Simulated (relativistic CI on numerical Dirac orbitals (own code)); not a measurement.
**Sg XXIV: computed level list**

These numbers are calculated, not measured: Dirac-Coulomb-Breit CI, orbitals from a KLI potential per configuration, model QED, unscaled Slater integrals (own radial code, finite nucleus).

Configurations in the expansion (outside the closed core [Xe] 4f14 5d10): 5f3 6s2, 5f5, 5f4 6s, 5f3 6s 6p, 5f2 6s2 6p, 5f2 6s 6p2, 5f2 6s2 5g, 5f2 6s2 6d, 5f 6s2 6p 6d, 5f2 6s2 7s, 5f 6s2 6p2, 5f 6s 6p3, 6s2 6p3, 6s2 5g 6p2, 6s2 6p2 6d, 6s2 6p2 7s. Double excitations out of closed p, d and f shells are left out; levels of such configurations are missing from the list, as are those of other unlisted configurations, and high levels can miss mixing partners.

The lowest level is 5f3 6s2 4I°_9/2, with 68 % of that term; Hund's rules for 5f3 6s2 give 4I° with J = 9/2, in agreement.

```tsv
No.	Configuration	Term	J	E (eV)	%	Landé g	Lifetime (s)
1	5f3 6s2	4I°	9/2	0.0000	68	0.794	
2	5f3 6s2	4F°	3/2	3.0851	41	0.768	
3	5f3 6s2	4I°	11/2	4.3783	90	0.976	6.98e-04
4	5f3 6s2	4G°	5/2	4.9777	48	0.783	1.04e-01
5	5f3 6s2	2G°	9/2	6.2178	35	1.005	9.47e-04
6	5f3 6s2	4I°	13/2	6.8876	58	1.041	4.64e-03
7	5f3 6s2	4S°	3/2	7.2047	43	1.355	1.62e-03
8	5f3 6s2	4F°	5/2	7.2382	63	0.962	1.44e-03
9	5f3 6s2	2G°	7/2	7.4593	52	1.008	4.30e-03
10	5f3 6s2	2K°	15/2	8.5655	44	1.073	2.80e-02
11	5f4 6s	6I	7/2	8.6052	65	0.539	5.59e-04
12	5f3 6s2	4G°	7/2	8.6723	64	1.063	1.20e-03
13	5f3 6s2	4D°	1/2	9.8591	55	0.295	1.17e-03
14	5f3 6s2	2H°	11/2	9.8759	41	1.065	4.46e-03
15	5f3 6s2	4D°	3/2	9.9062	43	1.062	2.10e-03
16	5f3 6s2	4D°	5/2	9.9354	39	1.134	1.04e-03
17	5f4 6s	6I	9/2	10.0677	52	0.892	9.38e-05
18	5f3 6s2	4F°	9/2	10.4678	33	1.138	2.77e-03
19	5f3 6s2	2K°	13/2	10.5340	53	1.011	4.16e-04
20	5f4 6s	4F	3/2	11.8394	36	0.607	5.07e-06
21	5f3 6s2	4G°	9/2	11.9647	38	1.073	4.66e-04
22	5f3 6s2	4F°	7/2	12.2494	44	1.058	5.14e-04
23	5f3 6s2	2L°	15/2	12.2930	51	1.066	8.46e-04
24	5f4 6s	4F	5/2	12.2988	22	1.199	2.98e-06
25	5f3 6s2	2H°	11/2	12.5518	72	1.067	8.11e-04
26	5f4 6s	6I	11/2	12.7276	75	1.038	4.25e-04
27	5f3 6s2	2D°	3/2	12.7653	33	1.246	5.14e-04
28	5f4 6s	6I	9/2	13.6575	33	0.961	8.70e-06
29	5f3 6s2	2D°	5/2	13.7131	71	1.183	7.09e-04
30	5f4 6s	6F	1/2	14.0363	73	-0.458	2.93e-05
31	5f3 6s2	2H°	9/2	14.2655	55	1.044	5.84e-04
32	5f4 6s	6I	13/2	14.4204	61	1.095	2.25e-04
33	5f3 6s2	4D°	7/2	14.4368	78	1.345	1.04e-03
34	5f3 6s2	2P°	1/2	14.5044	55	0.363	6.28e-04
35	5f3 6s2	4G°	11/2	14.5103	47	1.121	9.31e-04
36	5f4 6s	4G	7/2	14.5608	29	0.990	7.73e-06
37	5f4 6s	6F	3/2	14.7532	40	0.684	7.32e-06
38	5f3 6s2	2I°	13/2	15.0526	88	1.059	1.26e-03
39	5f4 6s	6G	5/2	15.1397	44	0.895	4.88e-06
40	5f4 6s	6I	15/2	15.4162	35	1.109	1.05e-03
41	5f3 6s2	2D°	3/2	15.5116	47	1.008	3.46e-04
42	5f3 6s2	2L°	17/2	15.6008	100	1.057	1.39e-03
43	5f4 6s	6F	7/2	15.6282	41	1.271	
44	5f4 6s	4I	9/2	15.6777	44	1.010	1.64e-05
45	5f4 6s	6S	5/2	15.8527	38	1.589	3.52e-05
```

Energies count from the lowest computed level; ° marks odd parity; lifetimes are radiative, by E1, M1, E2, M2, E3 decay to levels of this space only; some are left blank where a channel outside the calculation adds to the decay or the decay crosses a small, uncertain gap.

The mean weight of the leading LS term, summed over parents, in these 45 levels is 52 %, and that of the leading jj configuration (from the same eigenvectors) 85 %, so jj coupling describes them better and the LS labels are nominal.

At this charge transitions that keep the count of f electrons are usually good to a few per cent. Terms inside the open d or f shell come out 10 to 20 % too wide with unscaled integrals. Levels that differ in their count of f electrons can be misplaced by several ten thousand cm⁻¹, since the correlation energy of f electrons is missing or only estimated; rates across such gaps can be off by orders of magnitude.

LS names give the leading component of a level, which can be under half, so a name can repeat, a term be missing and a line seem to break the LS rules.

The run behind this took 1.7 s (wall time) on one thread of Intel Xeon 6975P-C (Granite Rapids). The host was shared with other jobs, which can slow a run.
